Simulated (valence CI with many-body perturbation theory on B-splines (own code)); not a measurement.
# Questions on Es26+

Method: configuration interaction combined with many-body perturbation theory (CI+MBPT): five valence electrons over a frozen Dirac-Fock core [Xe] 4f14, a basis of 7 s, 7 p, 8 d, 6 f, 4 g, 1 h functions for each j, with the one-electron correlation potential Σ1, the two-electron term Σ2, the three-electron term Σ3, Breit, model QED; selected CI, second order for the rest, scaled by the run's own slope (own B-spline code, finite nucleus).

No measured spectrum was set against this ion. As an estimate, large intervals hold to a few tenths of a per cent, small ones and those within an open d or f shell to about a per cent. Among the levels kept, up to 310 cm⁻¹ of a level comes from second order outside the variational space, and about a tenth of that is noise between levels of different J, which matters for small intervals. Only levels of the ground parity were solved; by the run's estimate the other parity begins above the list, which can be wrong where configurations are misplaced.

Levels are named by their leading jj configuration (3d3/2^4 stands for four electrons in 3d with j = 3/2), which in mixed levels can hold well under half, so a name can repeat and another be missing.

Rates and lifetimes use the calculated energies. Strong lines usually hold to 10 to 20 %, long lifetimes can be off by a factor of two.

Question: What is the ground level?

Answer: (5d3/2^4 5d5/2) J=5/2, composition 25 % 5d5 4P + 24 % 5d5 2D + 17 % 5d5 2F, g = 1.293.

Question: How well does LS coupling describe the low levels?

Answer: Among the lowest 20 levels the leading LS term, summed over configurations, holds 48 % on average. For single configurations the figures are 48 % in LS and 97 % in jj coupling. Terms mix most in the J = 5/2 level at 0 cm⁻¹, where the leading one holds 25 %.

Question: What is the ionisation energy?

Answer: 739.05 eV; NIST lists 738 ± 4 eV (theoretical).

The calculation behind this took 5.2 min on one thread of Arm Neoverse N1. The host was shared, so the time is rough.
